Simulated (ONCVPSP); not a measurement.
# Building the ONCV potential for Mo (Z = 42) (PBE, scalar-relativistic).

- Element: Mo
- Generator: ONCVPSP 4.0.1
- Type: optimised norm-conserving Vanderbilt (ONCV)
- Functional: PBE
- Relativity: scalar-relativistic
- Frozen core: [Kr]
- Valence charge: 6
- Reference configuration: 4d5 5s1
- Partial waves: 5s: rc 2.85 bohr, ncon 4, nbas 8, qcut 2.1 1/bohr, 1 projector; p scattering state at 0.11 Ha: rc 2.90 bohr, ncon 5, nbas 9, qcut 2.5 1/bohr, 2 projectors, debl 2.6 Ha; 4d: rc 1.55 bohr, ncon 3, nbas 6, qcut 5.4 1/bohr, local
- Local potential: the d channel
- Core correction: Teter function, fcfact 2.75, rcfact 1.05

In the p channel the program set the typed energies aside and used 0.050, 2.650 Ha.

Question: Does the generator finish with these settings?

Answer: Yes, a potential is produced and its reference levels are reproduced.

Question: Estimate the cutoffs (Ha) at which the residual kinetic energy of the hardest occupied pseudo-wave falls to 1 and 0.1 mHa per electron.

Answer: 28 Ha and 57 Ha.

Question: What does a ghost test show?

Answer: Ghosts flagged at negative energy: s at -70.9 eV; GHOST(+) flagged for p at 58.3 eV. A true bound ghost makes a file unfit for plane-wave use.

Question: Which valence shell sets the plane-wave cutoff?

Answer: 4d: 28 Ha for 1 mHa per electron, against 3 Ha for 5s.

Its largest configuration-test error is +62 meV (4d4 5s0). 1 of 4 tests not solved or not reliable.

Timing: the ONCVPSP run behind this took 2.9 s of wall time on one thread (processor not recorded).
